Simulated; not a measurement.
`CB[NH][GaH2]` + `OC=[Se]` → `CBOC=[Se]` + `[NH2][GaH2]`  (ligand exchange at a B–N bond)

Computed with an electronic-structure code on PBE0-D4/def2-TZVP structures; ΔE is electronic, products minus reactants. CBS: MP2 limit from def2 TZ/QZ plus the TZ coupled-cluster correction, frozen cores. DFT in def2-TZVPP. B3LYP here is the variant with VWN-RPA as its local correlation; programs differ in this. For Ga, Se outer-core shells are correlated without core-valence functions, which leaves a few kJ/mol of doubt a bond. Scalar relativity is left out up to krypton. Each species was taken in one conformer, which may not be the lowest.

```json
{"level": "PBE0-D4", "ΔE (kcal/mol)": "1.4"}
{"level": "B3LYP-D4", "ΔE (kcal/mol)": "0.2"}
{"level": "B2PLYP", "ΔE (kcal/mol)": "0.2"}
{"level": "PBE0", "ΔE (kcal/mol)": "1.5"}
{"level": "HF/def2-TZVPP", "ΔE (kcal/mol)": "-0.6"}
{"level": "SCS-MP2/def2-TZVPP", "ΔE (kcal/mol)": "0.6"}
{"level": "HF/CBS(def2)", "ΔE (kcal/mol)": "-0.7"}
{"level": "MP2/CBS(def2)", "ΔE (kcal/mol)": "0.0"}
```

What does CCSD(T)/CBS give? (Estimate.)

The program gave: -0.3 kcal/mol. The listed levels differ from it by 1.7, 0.5, 0.5, 1.8, -0.3, 0.9, -0.4, 0.3 kcal/mol.

Largest T1 diagnostic among the species: 0.017.

In def2-TZVPP, CCSD(T) changes the Hartree–Fock value by +1.0 kcal/mol (the triples alone add −0.0 kcal/mol) and MP2 changes it by +1.2 kcal/mol.

CCSD(T)/CBS has its own doubt, a few kJ/mol and more with outer-core shells, so smaller differences from it don't rank the levels.

Wall times of runs on species here (5 to 11 atoms): PBE0-D4/def2-TZVPP single point (4 runs), 0.45 to 3.2 s each; B3LYP-D4/def2-TZVPP single point (4 runs), 0.6 to 5.5 s each; PBE0-D4/def2-TZVP vibrational analysis (3 runs), 11 s to 2.4 min each; CCSD(T)/def2-TZVPP single point (4 runs), 2.7 s to 2.6 min each. They ran on 2 to 4 threads of various AMD EPYC, Arm Neoverse and Intel Xeon processors. The hosts were shared, and the program was a development build.
